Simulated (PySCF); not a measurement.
(EtZn-mu-F)2, C₄H₁₀F₂Zn₂ (singlet state).
Geometry (PBE0-D3(BJ)/def2-SVP, Å), atoms numbered from 1 in this order:
```
atom  x, y, z in Å
Zn1   -1.3402    0.5828    0.6686
C2    -2.4634    1.3879    2.0506
C3    -1.7020    1.9156    3.2649
F4    -0.8112   -1.1561   -0.0042
Zn5    0.3793   -0.5993   -1.4383
C6     1.5157   -1.4244   -2.7974
C7     2.8872   -1.8693   -2.2959
F8    -0.1515    1.1391   -0.7655
H9    -3.0385    2.2019    1.5770
H10   -3.2060    0.6338    2.3616
H11   -2.3792    2.3720    4.0078
H12   -1.1502    1.1172    3.7869
H13   -0.9644    2.6870    2.9905
H14    0.9633   -2.2863   -3.2099
H15    1.6241   -0.7092   -3.6304
H16    3.4855   -1.0260   -1.9150
H17    3.4828   -2.3451   -3.0951
H18    2.8125   -2.6047   -1.4785
```

Computed at PBE0/pcSseg-1 (pcSseg-2 on Zn) (PySCF, non-relativistic), with Q(67Zn) = 0.15 b: Zn1, 67Zn (I = 5/2): χzz = -67.59 MHz, η = 0.811.

(1) Where would the pure quadrupole (NQR) lines of 67Zn at Zn1 fall for the rigid, isolated species?

Answers

(1) From the eigenvalues of H = χ/[4I(2I − 1)] × [3Iz² − I(I + 1) + η(Ix² − Iy²)], steps between neighbouring levels, labelled as for η = 0: ±1/2↔±3/2 15.72 MHz, ±3/2↔±5/2 18.44 MHz (zinc bonded to C and 2 F).

In a crystal, neighbours and librations shift these lines. With so small a basis the couplings can be 20 % off. Field gradients at transition-metal nuclei can change strongly with the functional.

Timing: the PBE0/pcSseg-1 Zn:pcSseg-2 NMR shielding run behind this (18 atoms in its input) took 47 s on 2 threads of Intel Xeon 6975P-C, with a peak memory of 2.3 GiB. The host was shared, so the time is rough.
